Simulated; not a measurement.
The numbers below are computed, except where a source is named.
Coulomb parameter of the 4f shell of neutral dysprosium in the model configuration [Xe] 4f9 5d1 6s2, as a second difference U = [E(n + 0.25) + E(n - 0.25) - 2 E(n)] / (0.25)^2 with all orbitals relaxed. "Bare": the charge of the atom changes with n. "Screened": the 5d shell takes up the change at fixed total charge, which measures U(4f,4f) + U(5d,5d) - 2 U(4f,5d). Code: a radial shooting solver on a logarithmic mesh with Libxc functionals. Model: Dirac Kohn-Sham, PBE, spin-unpolarised, spherical densities, point nucleus; open shells are shared between the two j in proportion to 2j + 1. Estimate both.

Answer. U(bare) = 13.687 eV, U(screened by 5d) = 5.327 eV, against the Slater integral F0(4f,4f) = 30.984 eV with frozen orbitals. The step up makes a negative ion, whose loosely bound charge lowers the bare value.

Cost: 5 timed runs behind this took 0.28 to 0.33 s of wall time each (median 0.3 s), on one thread (processor not recorded).
